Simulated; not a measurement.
Mulliken charges of `C[SiH](Cl)[SeH]` from r2SCAN/def2-TZVPP (PBE0-D4/def2-TZVP geometry).

```
atom   x (Å)   y (Å)   z (Å)  charge (e)
  C1  -0.011   0.547  -1.064      -0.299
 Si2   0.337  -0.681   0.283       0.496
 Cl3   2.171  -0.220   1.105      -0.257
 Se4  -1.300  -0.734   1.855      -0.190
  H5  -0.957   0.308  -1.553       0.092
  H6  -0.076   1.557  -0.654       0.080
  H7   0.790   0.528  -1.806       0.091
  H8   0.414  -2.075  -0.210      -0.075
  H9  -1.279   0.725   2.027       0.063
```

Q: By hand: the dipole of these point charges (1 e Å = 4.8032 D).

A: Σ q r = (-0.274, 0.097, -0.394) e Å, of length 0.490 e Å = 2.35 D.

Q: How does the dipole of the full density compare? (Estimate.)

A: Computed: (-0.166, 0.192, -0.306) e Å, 1.91 D; the point charges give 1.23 times that, at 18° from its direction.

Point charges leave out the atoms' own dipoles, such as those of lone pairs, and Mulliken's split depends on the basis, so the two needn't agree.

Wall times of runs on this molecule (9 atoms): PBE0-D4/def2-TZVPP single point, 2.1 s; PBE0-D4/def2-TZVP relaxation, 17 s; PBE0-D4/def2-TZVP vibrational analysis, 85 s. They ran on 4 threads of Intel Xeon Platinum 8581C. The hosts were shared, so the times are rough. The program was a development build.
